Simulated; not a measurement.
Question: These are the eigenvalues of the occupied orbitals of an atom or ion with whole-number occupations (eV). Method: Dirac Kohn-Sham, BLYP, spin-unpolarised, spherical densities, finite nucleus; Fermi nuclear charge, rms radius of each element as measured or else 0.836 A^(1/3) + 0.57 fm; computed with a radial shooting solver on a logarithmic mesh with Libxc functionals.

| orbital | eigenvalue |
|---|---|
| 1s1/2 | -101149.6 |
| 2s1/2 | -18520.03 |
| 2p1/2 | -17839.49 |
| 2p3/2 | -14929.95 |
| 3s1/2 | -4597.292 |
| 3p1/2 | -4285.642 |
| 3p3/2 | -3625.486 |
| 3d3/2 | -3117.024 |
| 3d5/2 | -2979.427 |
| 4s1/2 | -1141.733 |
| 4p1/2 | -1003.333 |
| 4p3/2 | -836.2891 |
| 4d3/2 | -611.7093 |
| 4d5/2 | -580.6248 |
| 4f5/2 | -287.0010 |
| 4f7/2 | -279.3769 |
| 5s1/2 | -259.9986 |
| 5p1/2 | -209.0464 |
| 5p3/2 | -173.1192 |
| 5d3/2 | -99.3039 |
| 5d5/2 | -94.2761 |
| 6s1/2 | -65.0273 |
| 6p1/2 | -51.0759 |
| 6p3/2 | -45.1739 |

Which element is it, and in what charge state? The configuration may be excited. Open shells, if any, fill j = l - 1/2 first.

Answer: Z = 87, francium, charge +4: Fr4+ in [Hg] 6p3. The list shows which subshells hold electrons but not how many an open one holds; the 1s level, -3717.2 hartree, gives Z - s = 86.2 by -(Z - s)^2/2, which with screening and relativity narrows Z to a few neighbours, and the depths of the outer levels then fix element, charge and occupations together.

The run behind this took 0.16 s on one thread (processor not recorded).
